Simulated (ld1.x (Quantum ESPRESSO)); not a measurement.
**Building the PAW potential for indium (In) (LDA (PZ), scalar-relativistic).**

ld1.x (Quantum ESPRESSO) 7.5 was run on this input:

```
&input
   title='In', zed=49., rel=1, dft='PZ', iswitch=3,
   config='[Kr] 4d10 5s2 5p1 5d-2',
   nld=3, rlderiv=2.95, eminld=-3.0, emaxld=5.0, deld=0.02
 /
 &inputp
   pseudotype=3, lpaw=.true., tm=.true., lloc=-1, rcloc=2.60,
   nlcc=.true., new_core_ps=.true., rcore=1.40,
   which_augfun='PSQ', rmatch_augfun=1.60,
   file_pseudopw='In.UPF', file_wfcaegen='ae.wfc', file_wfcncgen='nc.wfc', file_beta='beta', file_chi='chi', file_wfcusgen='us.wfc'
 /
6
5S  1  0   2.00   0.00  1.65  2.15  0.0
5S  1  0   0.00   1.65  1.65  2.15  0.0
5P  2  1   1.00   0.00  2.55  2.70  0.0
5P  2  1   0.00   4.05  2.55  2.70  0.0
5D  3  2  -2.00  -0.05  1.60  2.20  0.0
5D  3  2  -2.00   2.50  1.60  2.20  0.0
 &test
   configts(1)='5s2 5p1'
 /
```

Command:

```bash
ld1.x < In.in > In.out
```

The program printed (shortened: banner, matrices, multipoles, cross overlaps and the repeated all-electron block are left out):

```
[... start of the log left out ...]
     s(4D/4D) =  1.000000  <r> =   1.1852  <r2> =    1.6914  r(max) =   0.9354
     s(5S/5S) =  1.000000  <r> =   2.5937  <r2> =    7.7325  r(max) =   2.1344
     s(5P/5P) =  1.000000  <r> =   3.6744  <r2> =   15.9731  r(max) =   2.8453

     ------------------------ End of All-electron run ------------------------

     --------------------- Generating PAW atomic setup --------------------

      Generating local potential from pseudized AE potential:
      Matching radius rcloc =   2.6000

      Local pseudo, rcloc= 2.607 Estimated cut-off energy=     3.63 Ry

      Computing core charge for nlcc:

       r > 1.41 : true rho core
      Core charge pseudized with two Bessel functions
      Integrated core pseudo-charge :  21.22
      Wfc-us  5S rcutus= 2.134  Estimated cut-off energy=     9.73 Ry
      Wfc-us  5S rcutus= 2.134  Estimated cut-off energy=    13.89 Ry
      Wfc-us  5P rcutus= 2.673  Estimated cut-off energy=    10.37 Ry
      Wfc-us  5P rcutus= 2.673  Estimated cut-off energy=    21.98 Ry
      Wfc-us  5D rcutus= 2.188  Estimated cut-off energy=    44.44 Ry
      Wfc-us  5D rcutus= 2.188  Estimated cut-off energy=    22.82 Ry

     Required augmentation: PSQ   radius:    1.600000

     Q pseudized with Bessel functions
     Expected ecutrho=     163.7069 due to l1=  2   l2=  2

 %%%%%%%%%%%%%%%%%%%%%%%%%%%%%%%%%%%%%%%%%%%%%%%%%%%%%%%%%%%%%%%%%%%%%%%%%%%%%%
     Error in routine new_paw_hamiltonian (1):
     negative rho
 %%%%%%%%%%%%%%%%%%%%%%%%%%%%%%%%%%%%%%%%%%%%%%%%%%%%%%%%%%%%%%%%%%%%%%%%%%%%%%

     stopping ...
```

The run stopped because the spherical valence density built from the smooth waves and the augmentation charge turned negative at some radius.

The run took about 0.14 s on one core of a shared server CPU.
